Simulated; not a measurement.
Ideal-gas functions of BH$_{3}$OSSi (`S[SiH]1BO1`) at 298.15 K and 1 bar, from a frequency run at PBE0-D4/def2-TZVP.

Molar mass 89.99 g/mol, point group C1 (symmetry number 1), electronic degeneracy 1, moments of inertia 34.768, 191.074, 196.248 u Å². Harmonic wavenumbers (cm⁻¹, unscaled): 193, 221, 230, 480, 572, 625, 697, 753, 777, 833, 993, 1330, 2253, 2690, 2703.

Use S(trans) = R[1.5 ln M + 2.5 ln T − 1.1517]; rotational temperatures θ = 24.2544 K / I; S(rot) = R[ln(√π/σ · √(T³/θAθBθC)) + 1.5]; for each mode x = 1.438777 ν̃/T, S = R[x/(eˣ − 1) − ln(1 − e⁻ˣ)] and H = RT x/(eˣ − 1); 1 cm⁻¹ = 0.0119627 kJ/mol; R = 8.31446 J/(mol·K).

Task: By hand: the entropy, in J/(mol·K).

Result: Translation 165.0. Rotation: θ = 0.6976, 0.1269, 0.1236 K, giving 107.1. Vibration, mode by mode: 9.20, 8.16, 7.86, 2.97, 2.09, 1.71, 1.30, 1.04, 0.95, 0.76, 0.40, 0.10, 0.00, 0.00, 0.00, in all 36.6. Electronic 0.0. Sum 308.7 J/(mol·K).

Task: By hand: H − E and G − E in kJ/mol, counted from the electronic energy.

Result: Zero-point energy ½ × 15350 × 0.0119627 = 91.8; thermal vibration 6.8; translation, rotation and pV give 4 RT = 9.9. H − E = 108.5 kJ/mol, and G − E = 108.5 − 298.15 × 308.7/1000 = 16.5 kJ/mol.

Vibration gives 12 % of the entropy. The sum counts one conformer and one mirror image; others add a mixing term.

Wall times of runs on this molecule (7 atoms): PBE0-D4/def2-TZVP relaxation, 29 s; PBE0-D4/def2-TZVP vibrational analysis, 91 s. They ran on 2 threads of Intel Xeon Platinum 8488C. The hosts were shared, and the program was a development build.
